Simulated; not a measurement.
Question: Species: the radium ion Ra34+. Configuration: [Kr] 4d10 4f8. Calculated with a radial shooting solver on a logarithmic mesh with Libxc functionals: scalar-relativistic Kohn-Sham, SCAN, spin-polarised, spherical densities, finite nucleus; open shells are filled with parallel spins first (spin-orbit coupling, left out, can overturn this in heavy ions); meta-GGA in the generalised Kohn-Sham scheme; Fermi nuclear charge, rms radius 5.7211 fm. Some entries of the table are withheld. Estimate them.

| orbital | occ. | eigenvalue (hartree) | <1/r> (bohr^-1) | r(max) (bohr) |
|---|---|---|---|---|
| 1s down | 1 | -3874.827 | 113.5 | 0.008783 |
| 1s up | 1 | -3874.826 | 113.5 | 0.008783 |
| 2s up | 1 | -749.1560 | 26.75 | 0.05161 |
| 2s down | 1 | -749.1343 | 26.75 | 0.05161 |
| 2p up | 3 | -638.2584 | 22.84 | 0.04363 |
| 2p down | 3 | -638.2401 | 22.84 | 0.04363 |
| 3s up | 1 | -218.8735 | 9.918 | 0.1456 |
| 3s down | 1 | -218.5613 | 9.934 | 0.1455 |
| 3p up | 3 | -187.5274 | 8.805 | 0.1472 |
| 3p down | 3 | -187.1803 | 8.820 | 0.1471 |
| 3d up | 5 | -158.4562 | 8.200 | 0.1204 |
| 3d down | 5 | -158.1652 | 8.212 | 0.1202 |
| 4s up | 1 | -83.98049 | 4.447 | 0.3210 |
| 4s down | 1 | -83.43695 | 4.433 | 0.3212 |
| 4p up | 3 | (1) | (2) | (3) |
| 4p down | 3 | (4) | (5) | (6) |
| 4d up | 5 | -61.93706 | 3.678 | 0.3385 |
| 4d down | 5 | -61.41305 | 3.662 | 0.3390 |
| 4f up | 7 | -50.27556 | 3.398 | 0.2886 |
| 4f down | 1 | -49.66078 | 3.386 | 0.2891 |

Answer: 
(1) 4p up eigenvalue (hartree): -73.23884
(2) 4p up <1/r> (bohr^-1): 4.003
(3) 4p up r(max) (bohr): 0.3386
(4) 4p down eigenvalue (hartree): -72.72660
(5) 4p down <1/r> (bohr^-1): 3.989
(6) 4p down r(max) (bohr): 0.3389

Time and hardware: the run behind this took 0.18 s of wall time on one thread (processor not recorded).
